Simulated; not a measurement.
Cost and result up the ladder for TaS(NMe2)3 (C₆H₁₈N₃STa) (29 atoms). Charge 0, multiplicity 1. Geometry: PBE-D4/def2-SVP.

```xyz
29

Ta    0.821   -0.014    0.361
S     2.841   -0.060    1.253
N    -0.271    1.482    1.126
C    -1.723    1.434    1.123
C     0.254    2.661    1.800
H    -2.139    1.425    2.159
H    -2.097    0.522    0.612
H    -2.161    2.316    0.597
H     1.360    2.652    1.795
H    -0.092    3.598    1.299
H    -0.088    2.708    2.862
N    -0.156   -1.728    0.710
C    -1.231   -2.176   -0.157
C     0.150   -2.679    1.769
H    -0.984   -3.145   -0.655
H    -1.437   -1.438   -0.961
H    -2.181   -2.328    0.410
H     0.984   -2.309    2.395
H    -0.736   -2.847    2.428
H     0.445   -3.671    1.352
N     0.914    0.243   -1.624
C     2.068   -0.051   -2.462
C    -0.190    0.824   -2.367
H     1.809   -0.786   -3.261
H     2.892   -0.471   -1.856
H     2.446    0.869   -2.970
H    -1.053    1.044   -1.706
H     0.103    1.784   -2.858
H    -0.549    0.138   -3.172
```

The program on 2 threads of AMD EPYC 7R13 on a shared host and a share (18 GiB) of an NVIDIA H100 80GB HBM3. Times are rough, and most runs start from the orbitals of an earlier one. PBE0-D4/def2-TZVP serves as the yardstick here, not as an exact answer. Differences are given only for rows in sets of like size (and for xTB, whose basis is part of the method), since another set adds its own error. Binding counts from free atoms at the same level (Ta quartet, S triplet, N quartet, C triplet, H doublet; other spins of the atoms weren't run), without zero-point energy or a counterpoise term.

In the def2 sets Ta takes a core potential; there is no spin–orbit coupling. B3LYP takes the VWN-RPA correlation. Correlated methods freeze 14 core orbitals; core or outer-core shells of Ta are correlated, in sets that lack core-valence functions. The rows differ in basis, and correlated rows in double-zeta sets carry the largest basis error. Single mean-field runs in def2-TZVP are fitted with def2-universal-jkfit.

Correlated methods converge slowly with the basis, most of all in double-zeta sets.

```csv
level,functions,wall time,binding energy per atom (eV),difference from PBE0-D4/def2-TZVP (eV)
MP2/def2-TZVP,464,6 s,3.99,-0.09
B3LYP-D4/def2-TZVP,464,6.5 s,4.07,-0.01
r2SCAN-D4/def2-TZVP,464,8 s,4.07,-0.01
PBE0-D4/def2-SVP,266,9.5 s,4.12,–
HF/def2-TZVP,464,10 s,2.88,-1.20
PBE0-D4/def2-TZVP (with forces),464,11 s,4.08,0.00
PBE-D4/def2-SVP,266,11 s,4.20,–
PBE-D4/def2-TZVP (with forces),464,15 s,4.17,0.09
CCSD(T)/def2-SVP,266,15 s,3.89,–
B97M-V/def2-TZVP,464,26 s,4.07,-0.02
```
